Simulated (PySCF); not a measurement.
OPb (SMILES [O]=[Pb]), singlet, geometry from GFN2-xTB (such geometries of metal compounds can be far from the true shape) (core potentials on Pb); CASSCF(4,5)/def2-SVP (PySCF).

This input runs without error.

Here is a job for PySCF.
```python
from pyscf import gto, scf, mcscf
import numpy

mol = gto.M(
    atom='''
Pb   -0.00000000   -0.00000000   -0.17063352
O     0.00000000    0.00000000    1.74899359
''',
    basis='def2-svp',
    ecp={'Pb': 'def2-svp'},
    verbose=4,
)

mf = scf.RHF(mol)
mf.kernel()
mc = mcscf.CASSCF(mf, 5, 4)
mc.fix_spin_(ss=0.0)
mc.kernel()
occ = numpy.linalg.eigvalsh(mc.fcisolver.make_rdm1(mc.ci, mc.ncas, mc.nelecas))[::-1]
ss = mc.fcisolver.spin_square(mc.ci, mc.ncas, mc.nelecas)[0]
print('natural occupations', occ.round(4), ' <S^2>', round(ss, 4))
```

It converges to -266.65148 Eh. The starting active space takes in only one of the two degenerate occupied π orbitals, so this solution breaks the molecule's cylindrical symmetry (natural occupations 1.953, 1.865, 0.132, 0.047, 0.003, with no degenerate pair).

Edit:
```diff
 mf.kernel()
-mc = mcscf.CASSCF(mf, 5, 4)
+mc = mcscf.CASSCF(mf, 4, 5)
 mc.fix_spin_(ss=0.0)
```

Q: Predict the outcome of the edited job.

A: The numbers of orbitals and electrons are swapped; PySCF takes orbitals first. The run stops with an error: `AssertionError`.

Edit:
```diff
 mf.kernel()
-mc = mcscf.CASSCF(mf, 5, 4)
+mc = mcscf.CASSCF(mf, 41, 4)
 mc.fix_spin_(ss=0.0)
```

Q: What does the program do after this edit?

A: The active space reaches past the basis. The run stops with an error: `AssertionError`.

Edit:
```diff
 mc.fix_spin_(ss=0.0)
+mc.max_cycle_macro = 1
 mc.kernel()
```

Q: What happens when this is run?

A: max_cycle_macro is too small. The run doesn't converge: `1-step CASSCF not converged,   1 macro ( 21 JK   4 micro) steps`.
